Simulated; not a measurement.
Species: the einsteinium ion Es2+. Configuration: [Rn] 5f11.

Method: Dirac Kohn-Sham, SOGGA, spin-unpolarised, spherical densities, finite nucleus; open shells fill j = l - 1/2 first; Fermi nuclear charge, rms radius 5.85 fm (estimated from 0.836 A^(1/3) + 0.57 fm); computed with a radial shooting solver on a logarithmic mesh with Libxc functionals.

Energy parts (hartree):
total: -33960.2225
kinetic: 43395.0652
electron-nucleus: -89304.8913
Hartree: 12490.4850
exchange-correlation: -540.8815

Orbitals (lengths in bohr, moments of r in powers of bohr):
orbital,occ.,eigenvalue (hartree),<r>
1s1/2,2,-5091.903,0.01221
2s1/2,2,-978.9434,0.05033
2p1/2,2,-947.9181,0.04025
2p3/2,4,-744.1001,0.05148
3s1/2,2,-253.1113,0.1315
3p1/2,2,-238.5941,0.1229
3p3/2,4,-190.7384,0.1430
3d3/2,4,-167.7707,0.1227
3d5/2,6,-158.5001,0.1285
4s1/2,2,-67.47258,0.2840
4p1/2,2,-60.71380,0.2809
4p3/2,4,-47.77973,0.3194
4d3/2,4,-37.06426,0.3133
4d5/2,6,-34.75448,0.3244
4f5/2,6,-20.62983,0.3076
4f7/2,8,-19.99245,0.3129
5s1/2,2,-15.80287,0.5787
5p1/2,2,-13.02151,0.5964
5p3/2,4,-9.69841,0.6777
5d3/2,4,-5.61866,0.7431
5d5/2,6,-5.12633,0.7711
6s1/2,2,-2.64542,1.281
6p1/2,2,-1.82443,1.428
6p3/2,4,-1.31580,1.698
5f5/2,6,-0.72088,1.128
5f7/2,5,-0.65517,1.171

The highest occupied level is 5f7/2 at -17.828 eV. Summed over all electrons, <r^2> = 53.36 bohr^2, which gives a Langevin (diamagnetic) susceptibility term of -42.3 x 10^-6 cm^3/mol. The density falls to 0.001 e/bohr^3 at r = 3.55 bohr. The electron density at the nucleus is 1.118e+07 e/bohr^3. For comparison, the ionisation energy in NIST's Atomic Spectra Database is 22.7 eV (semi-empirical). In exact Kohn-Sham theory the highest level is minus the ionisation energy, but local and semilocal functionals leave it too shallow, through self-interaction and a potential that decays too fast; potentials with the right tail come closer.

Run on one thread of a shared host, so times are rough (Arm Neoverse V2): 0.18 s of CPU time, 0.18 s wall, 15 iterations on 2299 mesh points.

Beside tabulated values, note that spin-unpolarised runs miss the spin-polarisation part of the exchange energy of open shells.
